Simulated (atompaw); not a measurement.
**Ranking PAW (atompaw) potentials for curium (Cm)**

All share these settings but for the change named:

- Element: curium
- Generator: atompaw 4.2.0.5
- Type: PAW
- Functional: LDA (PW92)
- Relativity: scalar-relativistic
- Frozen core: [Xe] 4f14 5d10 5f7
- Valence charge: 11
- Reference configuration: 6s2 6p6 6d1 7s2 7p0
- Partial waves: 6s (bound): rc 1.85 bohr; 7s (bound): rc 1.95 bohr; 6p (bound): rc 3.00 bohr; 7p (bound, empty): rc 2.55 bohr; 6d (bound): rc 3.00 bohr; 6d channel at 3.55 Ry: rc 3.00 bohr
- Local potential: ultrasoft scheme with l = 3 at 0 Ry, radius 2.90 bohr
- Core correction: smooth core density matched at 2.15 bohr
- Augmentation charge: sinc compensation charge, radius 2.35 bohr; PAW radius 3.00 bohr; waves and projectors: custom polynom2 7 10 vanderbiltortho

Cutoff: the first of the cutoffs (Ry, on a coarse ladder) from which the occupation-weighted sum of valence levels, in a spherical-Bessel basis at the reference potential, stays within 10 and 1 mRy of its value at 400 Ry; the density cutoff is not measured.

The base gives 18 Ry.

Of 7 variants that were run, those that failed, showed a ghost or another fault, or gave nearly equal values are left out.

A variant can come out equal or close to the base.

Problem. Rank these variants from softest to hardest (loose cutoff).
A. all radii scaled by about 1.13 (s 2.10, p 3.40, d 3.40 bohr); local potential ultrasoft scheme with l = 3 at 0 Ry, radius 3.30 bohr; augmentation sinc compensation charge, radius 2.66 bohr; PAW radius 3.40 bohr; waves and projectors: custom polynom2 7 10 vanderbiltortho; core correction smooth core density matched at 2.44 bohr
B. wave 6d channel at 3.55 Ry: rc 3.00 bohr becomes 6d channel at 3.55 Ry: rc 2.82 bohr
C. wave 6s (bound): rc 1.85 bohr becomes 6s (bound): rc 1.52 bohr

Solution. A (15 Ry), B (18 Ry), C (25 Ry).

Timing: 3 timed runs behind this needed 10 s of wall time each, on one thread (processor not recorded).
